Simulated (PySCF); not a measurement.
**Vertical excitation energies**

Compound: C7H7NO2.
Atom-mapped SMILES: `[CH3:1][O:2][C:3](=[O:4])[c:5]1[cH:6][cH:7][cH:8][n:9][cH:10]1` (hydrogens: H11, H12, H13 on C1; H14 on C6; H15 on C7; H16 on C8; H17 on C10)

Geometry (PBE0-D3(BJ)/def2-SVP, Å), atoms numbered from 1 in this order:
```xyz
17
C7H7NO2 angstrom
C      3.2668   -0.2144    0.5828
O      1.8886   -0.5223    0.4722
C      1.0729    0.5163    0.2716
O      1.4566    1.6555    0.1837
C     -0.3514    0.1057    0.1696
C     -1.3133    1.0865   -0.0829
C     -2.6442    0.7020   -0.1771
C     -2.9557   -0.6490   -0.0115
N     -2.0476   -1.5915    0.2308
C     -0.7746   -1.2209    0.3171
H      3.7714   -1.1500    0.8495
H      3.6579    0.1675   -0.3723
H      3.4370    0.5491    1.3555
H     -0.9927    2.1245   -0.1988
H     -3.4327    1.4308   -0.3749
H     -3.9975   -0.9840   -0.0792
H     -0.0373   -2.0050    0.5148
```

Method: PySCF 2.14.0, density-fitted response routines, TDDFT PBE0/def2-SVPD, vertical, gas phase, core orbitals frozen in the response.

| state | E (eV) | E (kJ/mol) | λ (nm) | f | main configurations (H = HOMO, L = LUMO) |
| --- | --- | --- | --- | --- | --- |
| S1 | 4.34 | 418 | 286.0 | 0.0005 | H→L (98%) |
| S2 | 4.91 | 474 | 252.6 | 0.0030 | H→L+1 (98%) |
| S3 | 5.10 | 493 | 242.9 | 0.0001 | H-2→L (91%) |
| S4 | 5.31 | 512 | 233.6 | 0.089 | H-1→L (57%), H-3→L (16%), H-1→L+1 (15%) |
| S5 | 5.80 | 559 | 213.8 | 0.184 | H-3→L (37%), H-1→L (33%), H-1→L+1 (26%) |
| S6 | 6.39 | 616 | 194.1 | 0.0003 | H-2→L+1 (94%) |
| S7 | 6.46 | 623 | 191.9 | 0.0004 | H-4→L (74%), H-3→L (16%) |
| S8 | 6.74 | 650 | 184.1 | 0.391 | H-1→L+1 (47%), H-3→L (26%), H-4→L (19%) |
| S9 | 7.12 | 687 | 174.2 | 0.213 | H-4→L+1 (51%), H-3→L+1 (40%) |
| S10 | 7.21 | 696 | 171.9 | 0.217 | H-4→L+1 (47%), H-3→L+1 (37%) |

Triplets, Tamm–Dancoff:

| state | E (eV) | λ (nm) | main configurations (H = HOMO, L = LUMO) |
| --- | --- | --- | --- |
| T1 | 3.89 | 318.5 | H-1→L (74%), H-1→L+1 (8%) |
| T2 | 3.99 | 310.6 | H→L (74%), H→L+1 (20%) |
| T3 | 4.40 | 281.7 | H→L+1 (67%), H→L (19%), H-2→L (10%) |
| T4 | 4.58 | 270.5 | H-1→L+1 (35%), H-1→L (22%), H-3→L+1 (22%) |

The lowest singlet comes at 286 nm (418 kJ/mol) in the ultraviolet; it is very weak; its leading configuration is HOMO→LUMO (98%). The strongest level in the table is S8 at 6.74 eV (184 nm, f = 0.391). Löwdin shares by element: HOMO nitrogen 56%, carbon 25% or more (atoms not listed hold the other 19%); LUMO carbon 57% or more (atoms not listed hold the other 43%). Of the 10 states listed, 5 reach f = 0.01 and 3 stay under 0.0005. The listed states span 2.88 eV, and the widest gap between neighbours is 0.59 eV (S5 to S6). Orbital energies (eV): HOMO-3 -8.64, HOMO-2 -8.54, HOMO-1 -7.99, HOMO -7.64, LUMO -1.77, LUMO+1 -1.02, LUMO+2 0.56. All these states lie below the vertical ionisation energy of 9.52 eV (ΔSCF). Singlets were solved by full linear response, triplets in the Tamm–Dancoff approximation.

On one thread of an Arm Neoverse V1, no GPU, on a shared host, this took 7.1 min.

One conformer stands for the species.
